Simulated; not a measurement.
Reactions of `C[SiH2]C[SiH2]Cl`.

Calculated with an electronic-structure code (gas phase, PBE0-D4/def2-TZVP geometries, no zero-point term in ΔE). CCSD(T)/CBS adds triple-zeta CCSD(T) − MP2 to the extrapolated MP2 energy (def2 sets, frozen cores). This one scheme is used for every species. Functionals use def2-TZVPP. B3LYP here is the variant with VWN-RPA as its local correlation; programs differ in this. def2 core potentials past Kr. For Ge, Se, Sn, V outer-core shells are correlated without core-valence functions, which leaves a few kJ/mol of doubt a bond. Scalar relativity is left out up to krypton. One conformer a species, not always the lowest.

```tsv
reaction	CCSD(T)/CBS(def2) (kcal/mol)
`C[SiH2]C[SiH2]Cl` + `[NH2][AlH2]` → `[NH2][AlH][CH2][SiH2]Cl` + `C[SiH3]`	-3.2
`C[SiH2]C[SiH2]Cl` + `[NH2][GeH3]` → `Cl[SiH2][NH][GeH3]` + `C[SiH2]C`	-15.5
`C[SiH2]C[SiH2]Cl` + `BN[SiH3]` → `BN([SiH3])[SiH2]C` + `C[SiH2]Cl`	-10.4
`C[SiH2]C[SiH2]Cl` + `[CH3][AlH][OH]` → `[CH3][AlH][O][SiH2]C` + `C[SiH2]Cl`	-26.0
`C[SiH2]C[SiH2]Cl` + `O=C[SeH]` → `C[SiH2][Se]C=O` + `C[SiH2]Cl`	-14.7
`C[SiH2]C[SiH2]Cl` + `SS` → `C[SiH2]CSS` + `[SiH3]Cl`	13.0
`C[SiH2]C[SiH2]Cl` + `CBS` → `CBS[SiH2]C` + `C[SiH2]Cl`	?
`C[SiH2]C[SiH2]Cl` + `[OH][SnH3]` → `Cl[SiH2][O][SnH3]` + `C[SiH2]C`	?
`C[SiH2]C[SiH2]Cl` + `BN[SiH](C)C` → `BN([SiH2]C)[SiH](C)C` + `C[SiH2]Cl`	-10.7
`C[SiH2]C[SiH2]Cl` + `[NH]=[V]([NH2])([OH])[OH]` → `C[N]=[V]([NH2])([OH])[OH]` + `[SiH3]C[SiH2]Cl`	?
```

(1) Fill in the missing values. (Best estimate.)

Largest T1 diagnostic: 0.030, for `[NH]=[V]([NH2])([OH])[OH]`, so its coupled-cluster energy is less sure.

## Answers

(1) The program gave: `C[SiH2]C[SiH2]Cl` + `CBS` → `CBS[SiH2]C` + `C[SiH2]Cl`: -12.5 kcal/mol; `C[SiH2]C[SiH2]Cl` + `[OH][SnH3]` → `Cl[SiH2][O][SnH3]` + `C[SiH2]C`: -28.7 kcal/mol; `C[SiH2]C[SiH2]Cl` + `[NH]=[V]([NH2])([OH])[OH]` → `C[N]=[V]([NH2])([OH])[OH]` + `[SiH3]C[SiH2]Cl`: +10.4 kcal/mol.

Wall-clock times of runs on species here (4 to 21 atoms): PBE0-D4/def2-TZVPP single point (26 runs), 0.65 to 9 s each on 2 to 4 threads, plus one NVIDIA H100 GPU for 4 of the runs; PBE0-D4/def2-TZVP vibrational analysis (18 runs), 11 s to 4.5 min each on 2 to 4 threads, plus one NVIDIA H100 GPU for one of the runs. They ran on various AMD EPYC, Arm Neoverse and Intel Xeon processors (where recorded). Some hosts and some GPUs were shared, so the times are rough. The program was a development build.
